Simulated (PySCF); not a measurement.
The aim was a calculation of Ca, charge +1, doublet with HF/6-31G (PySCF), letting the unpaired electron spin-polarise the core.

Input for PySCF:
```python
from pyscf import gto, scf

mol = gto.M(
    atom='''
Ca    0.00000000    0.00000000    0.00000000
''',
    basis='6-31g',
    charge=1,
    spin=1,
    verbose=4,
)

mf = scf.RHF(mol)
mf.kernel()
```

What the program printed (banner, timings and long lists left out):

```
PySCF version 2.14.0

[INPUT] verbose = 4
[INPUT] num. atoms = 1
[INPUT] num. electrons = 19
[INPUT] charge = 1
[INPUT] spin (= nelec alpha-beta = 2S) = 1
[INPUT] symmetry False subgroup None
[INPUT] Mole.unit = angstrom
[INPUT] Symbol           X                Y                Z      unit          X                Y                Z       unit  Magmom
[INPUT]  1 Ca     0.000000000000   0.000000000000   0.000000000000 AA    0.000000000000   0.000000000000   0.000000000000 Bohr   0.0

nuclear repulsion = 0
number of shells = 9
number of NR pGTOs = 70
number of NR cGTOs = 17
basis = 6-31g
ecp = {}

******** <class 'pyscf.scf.rohf.ROHF'> ********
method = ROHF
initial guess = minao
damping factor = 0
level_shift factor = 0
DIIS = <class 'pyscf.scf.diis.CDIIS'>
diis_start_cycle = 1
diis_space = 8
diis_damp = 0
SCF conv_tol = 1e-09
SCF conv_tol_grad = None
SCF max_cycles = 50
direct_scf = True
direct_scf_tol = 1e-13
num. doubly occ = 9  num. singly occ = 1
Set gradient conv threshold to 3.16228e-05
init E= -676.667869299813
  HOMO = -0.19178075742202  LUMO = 0.0271038209311619  gap/eV = 5.95615
cycle= 1 E= -676.513410674611  delta_E= 0.154  |g|= 0.0497  |ddm|= 0.724
  HOMO = -0.307496047301272  LUMO = -0.131225896791408  gap/eV = 4.79656
cycle= 2 E= -676.519243635003  delta_E= -0.00583  |g|= 0.00669  |ddm|= 0.493
  HOMO = -0.297542725986139  LUMO = -0.124789209127167  gap/eV = 4.70086
cycle= 3 E= -676.519376800144  delta_E= -0.000133  |g|= 0.00114  |ddm|= 0.0911
  HOMO = -0.296264021486913  LUMO = -0.123994029121112  gap/eV = 4.68771
cycle= 4 E= -676.51937875427  delta_E= -1.95e-06  |g|= 4.12e-05  |ddm|= 0.0113
  HOMO = -0.296245552960212  LUMO = -0.123973779476989  gap/eV = 4.68775
cycle= 5 E= -676.519378757765  delta_E= -3.49e-09  |g|= 1.58e-06  |ddm|= 0.000533
  HOMO = -0.296244762725756  LUMO = -0.1239737285529  gap/eV = 4.68773
cycle= 6 E= -676.519378757769  delta_E= -3.3e-12  |g|= 9.64e-08  |ddm|= 1.36e-05
  HOMO = -0.296244788945667  LUMO = -0.123973705578736  gap/eV = 4.68773
Extra cycle  E= -676.519378757768  delta_E= 2.27e-13  |g|= 1.9e-08  |ddm|= 1.59e-06
converged SCF energy = -676.519378757768
```

Question: What went wrong, and how is it mended?

Answer: A restricted method was typed for an open shell where unrestricted HF (UHF) was meant. The run ends without an error, but with the result of another method (restricted open-shell): -676.51938 Eh against -676.51948 Eh for UHF (0.063 kcal/mol). ROHF is a valid method for this doublet, but not the one intended. Mend: use the unrestricted one.
```diff
-mf = scf.RHF(mol)
+mf = scf.UHF(mol)
 mf.kernel()
```
